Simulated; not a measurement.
Cost and result up the ladder for the cluster Ge₃C₂ (the lowest singlet isomer of a short search) (5 atoms). The state is a singlet with charge 0. Geometry: PBE-D4/def2-SVP.

```xyz
5

Ge    0.565   -2.120    0.970
Ge   -0.534    2.153   -1.062
Ge   -0.696    0.195    1.137
C     0.171    0.486   -0.796
C     0.494   -0.715   -0.250
```

The program on 4 threads of Intel Xeon on a shared host. Times are rough, and most runs start from the orbitals of an earlier one. PBE0-D4/def2-TZVPD serves as the yardstick here, not as an exact answer. Differences are given only for rows in sets of like size (and for xTB, whose basis is part of the method), since another set adds its own error. Binding counts from free atoms at the same level (Ge triplet, C triplet; other spins of the atoms weren't run), without zero-point energy or a counterpoise term.

The 6-31G sets use Cartesian d functions. B3LYP takes the VWN-RPA correlation. Correlated methods freeze 29 core orbitals; core or outer-core shells of Ge are correlated, in sets that lack core-valence functions. The structure comes from a short search, and lower isomers may exist.

Run but left out: HF/def2-TZVP (restricted singlet, unstable towards broken spin symmetry); HF/STO-3G, HF/6-31G (restricted singlet, unstable in another Hartree–Fock run and untested here).

Correlated methods converge slowly with the basis.

```csv
level,functions,wall time
PBE-D4/def2-SVP,124,1.4 s
B3LYP-D4/6-31G,105,2.4 s
PBE0-D4/def2-SVP,124,2.5 s
PBE-D4/def2-TZVP,206,2.7 s
PBE-D4/def2-TZVPD,236,3.2 s
RPA@PBE/def2-TZVP,206,4.9 s
r2SCAN-D4/def2-TZVP (with forces),206,5.5 s
PBE0-D4/def2-TZVPD,236,6 s
B97M-V/def2-TZVP,206,6.5 s
MP2/def2-TZVP,206,7 s
PBE0-D4/def2-TZVP,206,7 s
r2SCAN-D4/def2-TZVPD,236,7 s
r2SCANh-D4/def2-TZVP (with forces),206,8.5 s
CCSD(T)/def2-TZVPP,206,2 min
```

Question: Estimate what each level gives for the binding energy per atom (eV).

Answer: 
```tsv
level	binding energy per atom (eV)	difference from PBE0-D4/def2-TZVPD (eV)	remarks
PBE-D4/def2-SVP	4.17	–	–
B3LYP-D4/6-31G	3.70	–	–
PBE0-D4/def2-SVP	3.94	–	–
PBE-D4/def2-TZVP	4.15	0.23	–
PBE-D4/def2-TZVPD	4.16	0.23	–
RPA@PBE/def2-TZVP	3.46	-0.47	–
r2SCAN-D4/def2-TZVP (with forces)	3.94	0.02	–
PBE0-D4/def2-TZVPD	3.93	0.00	–
B97M-V/def2-TZVP	3.91	-0.02	–
MP2/def2-TZVP	4.02	0.10	restricted SCF unstable
PBE0-D4/def2-TZVP	3.92	0.00	–
r2SCAN-D4/def2-TZVPD	3.95	0.02	–
r2SCANh-D4/def2-TZVP (with forces)	3.87	-0.06	–
CCSD(T)/def2-TZVPP	3.75	-0.18	restricted SCF unstable
```
